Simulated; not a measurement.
Calculated with an electronic-structure code (gas phase, PBE0-D4/def2-TZVP geometries, no zero-point term in ΔE). CCSD(T)/CBS is the MP2 limit (def2-TZVPP, def2-QZVPP) plus CCSD(T) − MP2 in def2-TZVPP, frozen cores. Functionals use def2-TZVPP. Elements past krypton have def2 core potentials. For Te outer-core shells are correlated without core-valence functions, which leaves a few kJ/mol of doubt a bond. One conformer a species, not always the lowest.

Reaction (redistribution): `C=C[Te]C=C` + `B[SiH2]C` → `C=C[Te][SiH2]C` + `BC=C`

```tsv
level	ΔE (kJ/mol)	difference from CCSD(T)/CBS
revPBE-D4	-133.9	10.1
B97M-V	-137.8	6.2
r2SCAN0-D4	-148.1	-4.1
r2SCANh	-142.9	1.1
LC-ωPBE	-139.7	4.3
HF/def2-SVP	-164.9	-20.9
CCSD/def2-SVP	-150.5	-6.5
CCSD(T)/def2-SVP	-150.1	-6.1
MP2/def2-TZVPP	-150.1	-6.1
CCSD(T)/def2-TZVPP	-140.5	3.5
CCSD(T)/CBS	-144.0	0
```

Largest T1 diagnostic among the species: 0.012.

At CCSD(T), def2-SVP lies −6.1 kJ/mol from the extrapolated value and def2-TZVPP +3.5 kJ/mol. The D4 term adds −3.4 kJ/mol with B3LYP and −2.2 kJ/mol with PBE0; it sums over pairs of atoms, weighted by their polarisabilities, and B3LYP, whose exchange is more repulsive, gets the larger term.

B3LYP here is the variant with VWN-RPA as its local correlation; programs differ in this.

CCSD(T)/CBS has its own doubt, a few kJ/mol and more with outer-core shells, so smaller differences from it don't rank the levels.

Wall times of runs on species here (8 to 13 atoms): revPBE-D4/def2-TZVPP single point (4 runs), 1.6 to 7 s each on 2 to 4 threads, plus one NVIDIA H100 GPU for one of the runs; PBE0-D4/def2-TZVP vibrational analysis (4 runs), 58 s to 3.7 min each on 2 to 4 threads, plus one NVIDIA H100 GPU for one of the runs. They ran on various AMD EPYC and Arm Neoverse processors (where recorded). Some hosts and some GPUs were shared, and the program was a development build.
